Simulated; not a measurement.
Correlation energies from several functionals, in hartree. Species: Yb [Xe] 4f14 6s2; Sm32+ [Ar] 3d10 4s2; Br2+ [Ar] 3d10 4s2 4p3; B4+ 1s1; Zn [Ar] 3d10 4s2. Calculated with a radial shooting solver on a logarithmic mesh with Libxc functionals: non-relativistic Kohn-Sham, exchange-only PBE, spin-polarised, spherical densities, point nucleus. Every spin shell is full or empty, so the densities are truly spherical. Functionals are evaluated on that one density, not self-consistently.

| functional | Yb | Sm32+ | Br2+ | B4+ | Zn |
|---|---|---|---|---|---|
| PW92 | -7.1069 | -3.5976 | -3.0362 | -0.040544 | -2.6508 |
| VWN5 | -7.1365 | -3.6109 | -3.0508 | -0.040474 | -2.6631 |
| PBE | -4.1241 | -1.6903 | -1.6075 | -0.0061837 | -1.3988 |
| LYP | -3.7344 | -1.6745 | -1.6033 | 0 | -1.4290 |
| P86 | -4.6506 | -2.0984 | -1.8295 | 0.0041629 | -1.5934 |
| TPSS | -4.1247 | -1.6947 | -1.6107 | 0 | -1.4032 |
| r2SCAN | -4.2137 | -1.7190 | -1.6267 | 0 | -1.4325 |
| B95 | -5.1126 | -2.3571 | -1.9419 | 0 | -1.6738 |
| Tao-Mo | -4.0253 | -1.6312 | -1.5361 | 0 | -1.3340 |

Timing: 5 timed runs behind this took 0.05 to 0.26 s of wall time each (median 0.16 s), on one thread (processor not recorded).
